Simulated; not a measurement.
Reactions of C$_{2}$H$_{8}$BrNOSi (`CC[Si](N)(O)Br`).

Computed with an electronic-structure code on PBE0-D4/def2-TZVP structures; ΔE is electronic, products minus reactants. CCSD(T)/CBS adds triple-zeta CCSD(T) − MP2 to the extrapolated MP2 energy (def2 sets, frozen cores). This one scheme is used for every species, atoms too. No spin–orbit coupling; open shells (•) take unrestricted orbitals. Spin–orbit coupling would lower the free atoms: a little for C, O, Si; clearly for Br. Elements past krypton have def2 core potentials. Bonds to Br, Sb are less sure, by a few kJ/mol each and by 10 to 20 or more in all where they break to atoms, as the def2 sets lack core-valence functions. Scalar relativity is left out up to krypton. One conformer a species, not always the lowest.

| reaction | CCSD(T)/CBS(def2) (kJ/mol) |
| --- | --- |
| `CC[Si](N)(O)Br` + `[NH2][SbH2]` → `CC[NH][SbH2]` + `N[SiH](O)Br` | 68 |
| `CC[Si](N)(O)Br` → `N[SiH](O)Br` + ethylene | 150 |
| `CC[Si](N)(O)Br` + HCl → `N[Si](O)(Cl)Br` + ethane | ? |
| `CC[Si](N)(O)Br` + H₂ → `C[Si](N)(O)Br` + CH₄ | -79 |
| `CC[Si](N)(O)Br` → Br• + 2 C• + 8 H• + N• + O• + Si• | 5318 |
| `CC[Si](N)(O)Br` + NH₃ → `N[Si](N)(O)Br` + ethane | -72 |
| `CC[Si](N)(O)Br` + H–F → `CC[Si](N)(O)F` + HBr | ? |

Q: Fill in the missing values. (Best estimate.)

A: The calculation gave: `CC[Si](N)(O)Br` + HCl → `N[Si](O)(Cl)Br` + ethane: -96.9 kJ/mol; `CC[Si](N)(O)Br` + H–F → `CC[Si](N)(O)F` + HBr: -48.1 kJ/mol.

Largest T1 diagnostic: 0.013, for `[NH2][SbH2]`.

Wall-clock times of runs on species here (2 to 14 atoms): PBE0-D4/def2-TZVP relaxation (16 runs), 0.15 to 47 s each on 2 to 4 threads, plus one NVIDIA H100 GPU for 4 of the runs; PBE0-D4/def2-TZVP vibrational analysis (12 runs), 0.15 s to 2.6 min each on 2 to 4 threads, plus one NVIDIA H100 GPU for one of the runs. They ran on various AMD EPYC, Arm Neoverse and Intel Xeon processors (where recorded). Some hosts and some GPUs were shared with other jobs. The program was a development build.
